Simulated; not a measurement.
Task: Species: Am45+. Configuration: [Kr] 4d10 4f4 (the NIST ground configuration). All-electron calculation, Dirac Kohn-Sham, LB94 model potential, spin-unpolarised, spherical densities, finite nucleus; open shells fill j = l - 1/2 first; Fermi nuclear charge, rms radius 5.9048 fm. Program: a radial shooting solver on a logarithmic mesh with Libxc functionals. Some entries of the table are withheld. Estimate them.

| orbital | occ. | eigenvalue (hartree) | <r^2> (bohr^2) | r(max) (bohr) |
|---|---|---|---|---|
| 1s1/2 | 2 | -4683.673 | 0.0002385 | 0.007657 |
| 2s1/2 | 2 | -945.5476 | 0.003490 | 0.04617 |
| 2p1/2 | 2 | -917.0947 | 0.002380 | 0.03257 |
| 2p3/2 | 4 | -750.6964 | 0.003539 | 0.04194 |
| 3s1/2 | 2 | -294.9027 | 0.02238 | (1) |
| 3p1/2 | 2 | -281.6725 | 0.01999 | 0.1203 |
| 3p3/2 | 4 | -242.6143 | 0.02583 | 0.1385 |
| 3d3/2 | 4 | -221.4717 | 0.01928 | 0.1062 |
| 3d5/2 | 6 | -213.6685 | 0.02082 | 0.1111 |
| 4s1/2 | 2 | -123.8300 | (2) | 0.2831 |
| 4p1/2 | 2 | -117.8113 | 0.09362 | 0.2776 |
| 4p3/2 | 4 | -106.1491 | 0.1146 | 0.3096 |
| 4d3/2 | 4 | -96.58789 | 0.1083 | 0.2938 |
| 4d5/2 | 6 | -94.31882 | 0.1142 | 0.3025 |
| 4f5/2 | 4 | -82.54290 | (3) | 0.2453 |
| 4f7/2 | 0 | -81.85594 | (4) | 0.2488 |
| 5s1/2 | 0 | -67.76598 | 0.3003 | 0.5275 |
| 5p1/2 | 0 | -64.94755 | 0.3047 | 0.5301 |
| 5p3/2 | 0 | -60.26911 | 0.3538 | 0.5757 |

Result: 
(1) 3s1/2 r(max) (bohr): 0.1303
(2) 4s1/2 <r^2> (bohr^2): 0.09564
(3) 4f5/2 <r^2> (bohr^2): 0.09469
(4) 4f7/2 <r^2> (bohr^2): 0.09702

Cost: the run behind this needed 0.08 s (wall time) on one thread (processor not recorded).
